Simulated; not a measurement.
Results of a calculation; reference values are marked as such.
Species: Cm3+. Configuration: [Rn] 5f7. Code: a radial shooting solver on a logarithmic mesh with Libxc functionals. Model: scalar-relativistic Kohn-Sham, BLYP, spin-unpolarised, spherical densities, point nucleus.

Radial electron density D(r) = 4 pi r^2 rho(r):

```
   r/bohr * D(r) (the largest magnitude, 189, reaches the edge; | marks zero)
 0.002602 |                      *
 0.003498 |                             *
 0.004666 |                                   *
 0.006273 |                                       *
 0.008367 |                                        *
  0.01125 |                                      *
  0.01512 |                                   *
  0.02017 |                                     *
  0.02712 |                                              *
  0.03617 |                                                      *
  0.04863 |                                                    *
  0.06486 |                                            *
   0.0872 |                                               *
   0.1172 |                                                     *
   0.1564 |                                        *
   0.2102 |                                 *
   0.2804 |                                       *
    0.377 |                         *
   0.5028 |             *
    0.676 |            *
   0.9089 |       *
    1.212 |    *
     1.63 |  *
    2.174 |*
    2.923 *
    3.898 *
    5.241 *
```

D(r) has 4 maxima, at r = 0.00785, 0.0398, 0.112, 0.274 bohr, and minima at 0.0161, 0.0703, 0.196 bohr, inside which lie 1.83, 10.79, 30.16 electrons.

The calculation behind this needed 0.21 s of wall time on one thread (processor not recorded).
